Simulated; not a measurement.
Results of a calculation; reference values are marked as such.
Task: Level of theory: scalar-relativistic Kohn-Sham, PBE, spin-polarised, spherical densities, finite nucleus; open shells are filled with parallel spins first (spin-orbit coupling, left out, can overturn this in heavy ions); Fermi nuclear charge, rms radius of each element as measured or else 0.836 A^(1/3) + 0.57 fm (a radial shooting solver on a logarithmic mesh with Libxc functionals). Response by self-consistent Sternheimer equations with the Hartree and adiabatic LDA kernel, the relativistic mass of each level held fixed and spin-orbit coupling left out. For heavy and open-shell atoms this level of theory can miss by tens of per cent. Rank Ho+, Pr2+, Ru3+, Cr, Sg, Db, Lr, Rh+ (NIST ground configurations) by static dipole polarisability, largest first.

Result: Lr 158.4, Db 78.93, Cr 70.15, Ho+ 64.62, Sg 63.28, Pr2+ 16.67, Rh+ 14.38, Ru3+ 5.132 bohr^3.

Cost: 8 timed runs behind this needed 0.66 to 2.3 s of wall time each (median 1.4 s), on one thread (processor not recorded).
